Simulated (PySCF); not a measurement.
PySCF input (M06-2X/def2-TZVPD):

```python
from pyscf import gto, scf, dft

mol = gto.M(
    atom='''
    S     1.56923687   -0.30498979    0.11767735
    C     0.09578570   -0.03208337    0.02546648
    S    -1.48646509    0.34133103   -0.18265028
    H    -1.89906265   -0.38895954    0.88676794
    ''',
    basis='def2-tzvpd',
    charge=0,
    spin=1,
    verbose=4,
)

mf = dft.UKS(mol, xc='m062x').density_fit(auxbasis='def2-universal-jkfit')
mf.grids.level = 4
mf.conv_tol = 1e-9
mf.max_cycle = 100
mf.max_memory = 1500
mf.kernel()
if not mf.converged:
    mf = mf.newton()
    mf.kernel(mf.make_rdm1())
for _ in range(2):
    mo, _, stable, _ = mf.stability(return_status=True)
    if stable:
        break
    mf.kernel(mf.make_rdm1(mo, mf.mo_occ))
mf.analyze()
```

Output:

```
PySCF version 2.14.0

[INPUT] verbose = 4
[INPUT] num. atoms = 4
[INPUT] num. electrons = 39
[INPUT] charge = 0
[INPUT] spin (= nelec alpha-beta = 2S) = 1
[INPUT] symmetry False subgroup None
[INPUT] Mole.unit = angstrom
[INPUT] Symbol           X                Y                Z      unit          X                Y                Z       unit  Magmom
[INPUT]  1 S      1.569236870000  -0.304989790000   0.117677350000 AA    2.965427908870  -0.576347173889   0.222377962565 Bohr   0.0
[INPUT]  2 C      0.095785700000  -0.032083370000   0.025466480000 AA    0.181008739650  -0.060628782453   0.048124672557 Bohr   0.0
[INPUT]  3 S     -1.486465090000   0.341331030000  -0.182650280000 AA   -2.809011913827   0.645022164516  -0.345159005775 Bohr   0.0
[INPUT]  4 H     -1.899062650000  -0.388959540000   0.886767940000 AA   -3.588708301891  -0.735027004137   1.675748542645 Bohr   0.0

nuclear repulsion = 118.061176004714
number of shells = 50
number of NR pGTOs = 207
number of NR cGTOs = 138
basis = def2-tzvpd
ecp = {}

******** <class 'pyscf.df.df_jk.DFUKS'> ********
method = DFUKS
initial guess = minao
damping factor = 0
level_shift factor = 0
DIIS = <class 'pyscf.scf.diis.CDIIS'>
diis_start_cycle = 1
diis_space = 8
diis_damp = 0
SCF conv_tol = 1e-09
SCF conv_tol_grad = None
SCF max_cycles = 100
direct_scf = False
number electrons alpha = 20  beta = 19
XC library pyscf.dft.libxc version 7.1.2
    S. Lehtola, C. Steigemann, M. J. T. Oliveira, and M. A. L. Marques,  SoftwareX 7, 1–5 (2018)
XC functionals = m062x
    Y. Zhao and D. G. Truhlar,  Theor. Chem. Acc. 120, 215 (2008)
    Y. Zhao and D. G. Truhlar,  Theor. Chem. Acc. 120, 215 (2008)
radial grids:
    Treutler-Ahlrichs [JCP 102, 346 (1995); DOI:10.1063/1.469408] (M4) radial grids

becke partition: Becke, JCP 88, 2547 (1988); DOI:10.1063/1.454033
pruning grids: <function nwchem_prune>
grids dens level: 4
symmetrized grids: False
atomic radii adjust function: <function treutler_atomic_radii_adjust>
small_rho_cutoff = 0
Set gradient conv threshold to 3.16228e-05
tot grids = 101696
******** <class 'pyscf.df.df.DF'> ********
auxbasis = def2-universal-jkfit
init E= -835.547479373665
  alpha nocc = 20  HOMO = -0.114619377503587  LUMO = -0.0846461447169702
  beta  nocc = 19  HOMO = -0.309726932645589  LUMO = -0.114619377503573

WARN: HOMO -0.114619377503587 >= LUMO -0.114619377503573

[...]
  beta  nocc = 19  HOMO = -0.330437143268945  LUMO = -0.0364806484847467
  HOMO = -0.21107420106  LUMO = -0.0364806484847  gap/eV = 4.75093
Extra cycle  E= -834.99736414765  delta_E= 1.41e-11  |g|= 9.97e-06  |ddm|= 1.38e-05
converged SCF energy = -834.99736414765  <S^2> = 0.75566822  2S+1 = 2.0056602
uhf_internal: lowest eigs of H = [0.05714147 0.22037141 0.23760417]
<class 'pyscf.df.df_jk.DFUKS'> wavefunction is stable in the internal stability analysis
**** SCF Summaries ****
Total Energy =                        -834.997364147650160
Nuclear Repulsion Energy =             118.061176004713815
One-electron Energy =                -1386.092533509167424
Two-electron Energy =                  433.033993356803478
Two-electron Coulomb Energy =          490.170785090017716
DFT Exchange-Correlation Energy =      -57.136791733214224
HOMO-LUMO gap [eV] =                     4.750932555730333
**** MO energy ****
                             alpha | beta                alpha | beta
MO #1   energy= -89.9617200699347  | -89.9621735707215  occ= 1 | 1
MO #2   energy= -89.9180503002855  | -89.9146712138682  occ= 1 | 1
MO #3   energy= -10.6081553616696  | -10.6029336677631  occ= 1 | 1
MO #4   energy= -8.3182903526959   | -8.3183925078586   occ= 1 | 1
MO #5   energy= -8.27694602259526  | -8.2758445545498   occ= 1 | 1
MO #6   energy= -6.23753781075634  | -6.23807947014615  occ= 1 | 1
MO #7   energy= -6.23548603467491  | -6.2359069508949   occ= 1 | 1
MO #8   energy= -6.23368600705608  | -6.23418984894968  occ= 1 | 1
MO #9   energy= -6.19690556946868  | -6.19457239843847  occ= 1 | 1
MO #10  energy= -6.19525597036098  | -6.19329480236288  occ= 1 | 1
MO #11  energy= -6.19408712942579  | -6.18684474689587  occ= 1 | 1
MO #12  energy= -0.952039404665005 | -0.936439031203459 occ= 1 | 1
MO #13  energy= -0.866994459342919 | -0.857149461178913 occ= 1 | 1
MO #14  energy= -0.616880303323072 | -0.594718098293868 occ= 1 | 1
MO #15  energy= -0.521388419402133 | -0.500855222472286 occ= 1 | 1
MO #16  energy= -0.482047053405118 | -0.464512367243916 occ= 1 | 1
MO #17  energy= -0.44592045759261  | -0.43604345322829  occ= 1 | 1
MO #18  energy= -0.405089170130683 | -0.363856248383073 occ= 1 | 1
MO #19  energy= -0.331739451249231 | -0.330437143268945 occ= 1 | 1
MO #20  energy= -0.211074201060072 | -0.0364806484847467 occ= 1 | 0
MO #21  energy= -0.0352198996210227 | -0.0229626378163784 occ= 0 | 0
MO #22  energy= 0.00389067709631871 | 0.00467730100670958 occ= 0 | 0
MO #23  energy= 0.0185489433163302 | 0.0225582722802701 occ= 0 | 0
MO #24  energy= 0.0244344997579806 | 0.0310296209744578 occ= 0 | 0
MO #25  energy= 0.0301251911461926 | 0.0364555988596732 occ= 0 | 0
MO #26  energy= 0.0382218480558089 | 0.0417774555633976 occ= 0 | 0
MO #27  energy= 0.05307598769765   | 0.0608781699207425 occ= 0 | 0
MO #28  energy= 0.0561702386338266 | 0.0612778922784323 occ= 0 | 0
MO #29  energy= 0.06378945947878   | 0.07070214432619   occ= 0 | 0
MO #30  energy= 0.0960285268992678 | 0.102567115894915  occ= 0 | 0
MO #31  energy= 0.127432052471324  | 0.123442145948695  occ= 0 | 0
MO #32  energy= 0.127924389660171  | 0.124831734748917  occ= 0 | 0
MO #33  energy= 0.157883359242583  | 0.158228630222411  occ= 0 | 0
MO #34  energy= 0.170947500465421  | 0.169249869790445  occ= 0 | 0
MO #35  energy= 0.183708213302289  | 0.18166698714784   occ= 0 | 0
MO #36  energy= 0.190553404177377  | 0.182874165907389  occ= 0 | 0
MO #37  energy= 0.195824665432569  | 0.191965894560948  occ= 0 | 0
MO #38  energy= 0.199346398182627  | 0.20247921727684   occ= 0 | 0
MO #39  energy= 0.209829068769383  | 0.209602834201698  occ= 0 | 0
MO #40  energy= 0.227681467724176  | 0.214705879805523  occ= 0 | 0
MO #41  energy= 0.229360272654298  | 0.223462973482942  occ= 0 | 0
MO #42  energy= 0.240052582251228  | 0.230670889743164  occ= 0 | 0
MO #43  energy= 0.253849475443585  | 0.250599058667651  occ= 0 | 0
MO #44  energy= 0.280855820429039  | 0.272148744849433  occ= 0 | 0
MO #45  energy= 0.312875912988183  | 0.306094813439988  occ= 0 | 0
MO #46  energy= 0.337644275077375  | 0.327989299277302  occ= 0 | 0
MO #47  energy= 0.353020122803204  | 0.354909672595763  occ= 0 | 0
MO #48  energy= 0.360544466557239  | 0.359251625530038  occ= 0 | 0
MO #49  energy= 0.364528132339557  | 0.365835918323248  occ= 0 | 0
MO #50  energy= 0.367168605426177  | 0.369581719234649  occ= 0 | 0
MO #51  energy= 0.373270036733773  | 0.372264528251336  occ= 0 | 0
MO #52  energy= 0.385821704905199  | 0.385613624883333  occ= 0 | 0
MO #53  energy= 0.411442684864901  | 0.393916474073598  occ= 0 | 0
MO #54  energy= 0.421470040373015  | 0.420527464644138  occ= 0 | 0
MO #55  energy= 0.450433388423129  | 0.452690307674708  occ= 0 | 0
MO #56  energy= 0.48026253873127   | 0.476237029519896  occ= 0 | 0
MO #57  energy= 0.480589417298251  | 0.478810543899371  occ= 0 | 0
MO #58  energy= 0.487234594176543  | 0.487360772219346  occ= 0 | 0
MO #59  energy= 0.53180989561084   | 0.535349381404451  occ= 0 | 0
MO #60  energy= 0.538254585149833  | 0.546101785401589  occ= 0 | 0
MO #61  energy= 0.556010369275708  | 0.563983779969767  occ= 0 | 0
MO #62  energy= 0.567104679174188  | 0.570187192502542  occ= 0 | 0
MO #63  energy= 0.573682303800577  | 0.578308217939258  occ= 0 | 0
MO #64  energy= 0.631634777123061  | 0.634610202595493  occ= 0 | 0
MO #65  energy= 0.660747795794134  | 0.660059009255547  occ= 0 | 0
MO #66  energy= 0.665983826878382  | 0.667223120854317  occ= 0 | 0
MO #67  energy= 0.674411846050026  | 0.675472129107832  occ= 0 | 0
MO #68  energy= 0.718875262161188  | 0.719882850294159  occ= 0 | 0
MO #69  energy= 0.767056681635091  | 0.768885708691166  occ= 0 | 0
MO #70  energy= 0.771619314031173  | 0.776683416109175  occ= 0 | 0
MO #71  energy= 0.859939917647267  | 0.86457856548245   occ= 0 | 0
MO #72  energy= 0.920672237988963  | 0.932813880939983  occ= 0 | 0
MO #73  energy= 0.935809605935465  | 0.946758392023269  occ= 0 | 0
MO #74  energy= 1.00015219727526   | 1.00276134776256   occ= 0 | 0
MO #75  energy= 1.14521128305324   | 1.14155193145801   occ= 0 | 0
MO #76  energy= 1.18153382907555   | 1.1803907652662    occ= 0 | 0
MO #77  energy= 1.23840853776787   | 1.24379327532781   occ= 0 | 0
MO #78  energy= 1.2401155595176    | 1.25077071411856   occ= 0 | 0
MO #79  energy= 1.32595048609216   | 1.33474858190865   occ= 0 | 0
MO #80  energy= 1.4521474328063    | 1.4521833329664    occ= 0 | 0
MO #81  energy= 1.48407592752079   | 1.48747291388451   occ= 0 | 0
MO #82  energy= 1.57165088879124   | 1.57767264298132   occ= 0 | 0
MO #83  energy= 1.58172949244381   | 1.57953421696831   occ= 0 | 0
MO #84  energy= 1.59490458923264   | 1.59707874765062   occ= 0 | 0
MO #85  energy= 1.59569815819412   | 1.59752757634062   occ= 0 | 0
MO #86  energy= 1.60367406315835   | 1.60828848773679   occ= 0 | 0
MO #87  energy= 1.60619025425534   | 1.60841859828819   occ= 0 | 0
MO #88  energy= 1.62526199400531   | 1.63564722404379   occ= 0 | 0
MO #89  energy= 1.62977212219855   | 1.64059330968862   occ= 0 | 0
MO #90  energy= 1.63053519709945   | 1.64069949311587   occ= 0 | 0
MO #91  energy= 1.63150701157347   | 1.66339388089795   occ= 0 | 0
MO #92  energy= 1.66690143801222   | 1.67683157700039   occ= 0 | 0
MO #93  energy= 1.66761708368378   | 1.67699514700304   occ= 0 | 0
MO #94  energy= 1.68754540849033   | 1.68584828328757   occ= 0 | 0
MO #95  energy= 1.69384444567665   | 1.69749529952228   occ= 0 | 0
MO #96  energy= 1.73762553549597   | 1.74608960231201   occ= 0 | 0
MO #97  energy= 1.78404068050949   | 1.79452434740808   occ= 0 | 0
MO #98  energy= 1.80690915142954   | 1.81647317793086   occ= 0 | 0
MO #99  energy= 1.83451232701636   | 1.83831583986666   occ= 0 | 0
MO #100 energy= 1.86480763778461   | 1.87259757978543   occ= 0 | 0
MO #101 energy= 1.9285390133442    | 1.9300187978686    occ= 0 | 0
MO #102 energy= 1.93252370517594   | 1.93463776752575   occ= 0 | 0
MO #103 energy= 2.00073522288898   | 2.0075081867589    occ= 0 | 0
MO #104 energy= 2.05533221377472   | 2.06359612610974   occ= 0 | 0
[...]
```

This state (charge 0, doublet) is run at the relaxed geometry of the species with charge 1 and multiplicity 1.
